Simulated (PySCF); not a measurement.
# Excitation energy of Rn²⁺ by level of theory

Rn²⁺ [Xe] 4f14 5d10 6s2 6p4 (3P) → Rn²⁺ [Xe] 4f14 5d10 6s1 6p5 (3P), as a difference of total energies. Computed with PySCF 2.14 in aug-cc-pwCVTZ-DK3 with one added diffuse shell each of s, d, f type (12s10p9d6f1g, 138 functions), with scalar relativity by spin-free X2C-1e. The calculations carry no spin-orbit coupling.

```json
{"method": "UHF", "excitation energy (eV)": "16.570"}
{"method": "TPSSh", "excitation energy (eV)": "15.556"}
{"method": "r2SCANh", "excitation energy (eV)": "15.769"}
```

Spin-orbit coupling is strong in these open shells (close to jj coupling). The scalar numbers leave it out and a first-order estimate fails, so it can dominate the gap to the real levels.
